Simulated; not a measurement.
Charge is removed step by step from the 7p level of neutral flerovium, starting from [Rn] 5f14 6d10 7s2 7p2. All-electron calculation, scalar-relativistic Kohn-Sham, BLYP, spin-unpolarised, spherical densities, point nucleus. Program: a radial shooting solver on a logarithmic mesh with Libxc functionals.

removed (e)  E - E(0) (eV)  eigenvalue (eV)  E minus straight line (eV)
0                    0.000           -3.161                       0.000
0.25                 0.962           -4.558                      -0.558
0.5                  2.284           -6.038                      -0.757
0.75                 3.985           -7.591                      -0.576
1                    6.082           -9.207                       0.000

Removing the whole electron costs 6.082 eV by Delta-SCF, against 3.161 eV from minus the eigenvalue at the starting occupation. Slater's transition state (half an electron removed) gives 6.038 eV. Integrating minus the eigenvalue over the occupation (Janak's theorem) gives 6.087 eV. In this scalar-relativistic scheme the density is built from large components alone, so the theorem holds only approximately. The mean slope of the eigenvalue, de/dn, is 6.05 eV per electron.

Run times: 5 timed runs behind this needed 0.22 to 0.24 s of wall time each (median 0.23 s), on one thread (processor not recorded).
